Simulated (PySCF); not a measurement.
# C2H7GaO2

The system: C2H7GaO2, a small molecule; neutral, singlet. The structure, one conformer, was relaxed in the gas phase by PBE0-D3(BJ)/def2-SVP. No frequency run checks that it is a minimum.

SMILES: C[CH2][Ga]([OH])[OH]

Coordinates in Å:
```
O1      0.542   -1.108    1.903
Ga2     0.995   -0.027    0.559
O3      2.688    0.534    0.709
C4     -0.309    0.396   -0.841
C5     -1.695   -0.187   -0.583
H6      1.260   -1.252    2.528
H7      2.995    1.124    0.015
H8      0.105    0.026   -1.795
H9     -0.350    1.494   -0.942
H10    -2.392    0.051   -1.403
H11    -1.665   -1.282   -0.481
H12    -2.135    0.204    0.348
```

Shieldings: GIAO PBE0/pcSseg-2. Shifts are against computed references at the same level: C TMS (σ 184.1 ppm), H TMS (σ 31.24 ppm). Core levels by delta-SCF with SCAN, pcX-2 on the ionised atom and pcseg-1 elsewhere, spin-free X2C; from the vacuum level, for chosen atoms.

(1) Give the shieldings and core levels atom by atom.

(2) By CAM-B3LYP/def2-SVPD (TDDFT singlets, Tamm-Dancoff triplets, ionisation by delta-SCF), where does absorption start, and what does vertical ionisation take?

## Answers

(1) 
```tsv
atoms	bonded to	σ (ppm)	δ (ppm)	core level (eV)
O1	1 Ga + 1 H	275.2	-	1s 537.51
Ga2	1 C + 2 O	1383.6	-	-
O3	1 Ga + 1 H	259.2	-	1s 537.56
C4	1 C + 1 Ga + 2 H	178.5	5.6	1s 290.48
C5	1 C + 3 H	173.0	11.2	1s 290.77
H6	1 O	29.60	1.64	-
H7	1 O	29.51	1.73	-
H8	1 C	30.40	0.85	-
H9	1 C	30.41	0.83	-
H10 H11 H12	1 C	29.98	1.26	-
```

Values are those of this one static structure, with the three H of a rotating XH3 group averaged; atoms that internal rotation interchanges would show their mean in an NMR spectrum.

(2) The lowest singlet lies at 6.72 eV (f 0.156), the lowest triplet at 6.04 eV; vertical ionisation takes 10.45 eV.

Shieldings and excitations lack spin-orbit coupling, which matters at and next to atoms heavier than Zn.

The 3 runs behind this took 2.4 min in all, one thread each of Intel Xeon 6975P-C on a shared host, launched as `OMP_NUM_THREADS=1 python cluster_run.py task.json out`.
